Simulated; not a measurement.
The same silylene extrusion along the group B, Al, Ga.

Computed with an electronic-structure code on PBE0-D4/def2-TZVP structures; ΔE is electronic, products minus reactants. CBS: MP2 limit from def2 TZ/QZ plus the TZ coupled-cluster correction, frozen cores. This one scheme is used for every species. DFT in def2-TZVPP. For Ga outer-core shells are correlated without core-valence functions, which leaves a few kJ/mol of doubt a bond. Scalar relativity is left out up to krypton. One conformer a species, not always the lowest. Close contacts that the SMILES don't draw, and that count in the energies: S···Ga 2.84 Å in `[CH3][GaH][SiH2]S`.

```tsv
reaction	HF/CBS(def2) (kcal/mol)	ωB97X-V (kcal/mol)	ωB97M-V (kcal/mol)	CCSD(T)/CBS(def2) (kcal/mol)
`CB[SiH2]S` → `BC` + `[SiH]S`	31.3	38.4	33.4	35.5
`[CH3][AlH][SiH2]S` → `[CH3][AlH2]` + `[SiH]S`	36.5	42.8	37.4	40.4
`[CH3][GaH][SiH2]S` → `[CH3][GaH2]` + `[SiH]S`	33.3	43.9	40.3	43.1
```

Largest T1 diagnostic: 0.016, for `[SiH]S`.

Wall-clock times of runs on species here: PBE0-D4/def2-TZVP vibrational analysis (5 runs), 30 s to 2.7 min each. They ran on 2 threads of Arm Neoverse V2 (where recorded). Some shared hosts; development build.
